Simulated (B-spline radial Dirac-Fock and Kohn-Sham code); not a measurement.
# Auger parameter of radon: the K level and its strongest K-LL line

Method: multi-electron Dirac-Fock with separately optimised hole states, Breit and Lamb-shift corrections added in first order. Computed with a B-spline atomic structure program. The modified Auger parameter α′ is the binding energy plus the kinetic energy of the Auger electron; it does not depend on the energy zero. For free ions it tends to fall with charge, since less charge screens the final holes.

```tsv
species	configuration	binding 1s (eV)	Auger line	kinetic (eV)	α′ (eV)
Rn	[Xe] 4f14 5d10 6s2 6p6	98398.0	L2L3 J=2	66131.9	164529.9
Rn⁺	[Xe] 4f14 5d10 6s2 6p5	98408.4	L2L3 J=2	66120.3	164528.7
Rn²⁺	[Xe] 4f14 5d10 6s2 6p4	98419.8	L2L3 J=2	66107.9	164527.7
Rn²⁺ (Watson 2.4 Å)	[Xe] 4f14 5d10 6s2 6p4	98407.8	L2L3 J=2	66119.9	164527.7
Rn³⁺	[Xe] 4f14 5d10 6s2 6p3	98432.1	L2L3 J=2	66094.7	164526.9
Rn⁴⁺	[Xe] 4f14 5d10 6s2 6p2	98445.3	L2L3 J=2	66080.8	164526.1
Rn⁵⁺	[Xe] 4f14 5d10 6s2 6p1	98459.3	L2L3 J=2	66066.2	164525.4
Rn⁶⁺	[Xe] 4f14 5d10 6s2	98474.0	L2L3 J=2	66050.9	164524.9
Rn⁷⁺	[Xe] 4f14 5d10 6s1	98490.9	L2L3 J=2	66033.4	164524.3
Rn⁸⁺	[Xe] 4f14 5d10	98508.6	L2L3 J=2	66015.5	164524.2
```

Timing: 4 of the runs behind this took 61 to 89 s of wall time each, on one thread of various Arm Neoverse and Intel Xeon processors. The hosts were shared with other jobs, which can slow a run.
